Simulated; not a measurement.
Results of a calculation; reference values are marked as such.
Polarisability of the vanadium ion V4+, [Ar] 3d1, at imaginary frequency. Code: a radial shooting solver on a logarithmic mesh with Libxc functionals. Model: scalar-relativistic Kohn-Sham, LDA (Slater exchange, Perdew-Wang correlation), spin-polarised, spherical densities, finite nucleus; open shells are filled with parallel spins first; Fermi nuclear charge, rms radius 3.6002 fm. Response by self-consistent Sternheimer equations with the Hartree and adiabatic LDA kernel, the relativistic mass of each level held fixed and spin-orbit coupling left out.

w (hartree)  alpha1(iw) (bohr^3)
0.00266                    1.444
0.0143                     1.444
0.0360                     1.443
0.0697                     1.442
0.118                      1.437
0.186                      1.428
0.280                      1.408
0.413                      1.370
0.605                      1.298
0.892                      1.172
1.35                      0.9661
2.12                      0.6776
3.59                      0.3688
6.94                      0.1420
17.5                     0.03302

Static values: alpha1 = 1.444 bohr^3 (0.2140 angstrom^3; uncoupled 2.129). C6 = 3.135, triple-dipole C9 = 3.270 atomic units. One-pole (London) frequency 4 C6 / (3 alpha1^2) = 2.005 hartree, against 2.058 for minus the highest occupied eigenvalue.

Timing: the run behind this took 1.1 s of wall time on one thread (processor not recorded).
